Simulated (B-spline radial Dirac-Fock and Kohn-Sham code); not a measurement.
## Relativistic shifts of the levels of Fm⁸⁶⁺

System: the Fm⁸⁶⁺ ion in the configuration [Ne] 3s2 3p2.

Both columns are ΔSCF binding energies of the configuration average from a B-spline atomic structure program: non-relativistic Hartree-Fock with a point nucleus, and Dirac-Fock with a finite nucleus and the Coulomb interaction alone, averaged over the two j levels with weights 2j+1.

```
shell  Hartree-Fock (eV)  Dirac-Fock (eV)  shift (eV)  shift (%)
   1s           128586.6         151847.5   +23260.88     +18.09
   2s            29350.5          36219.6    +6869.07     +23.40
   2p            28786.0          31387.7    +2601.73      +9.04
   3s            12356.4          14519.3    +2162.92     +17.50
   3p            12168.0          13151.3     +983.32      +8.08
```

Relativity binds 1s, 2s, 2p, 3s, 3p more strongly, among those listed most of all 2s in relative terms.

Values without a named source are computed, but for edge energies of neutral atoms, which are taken from tables.
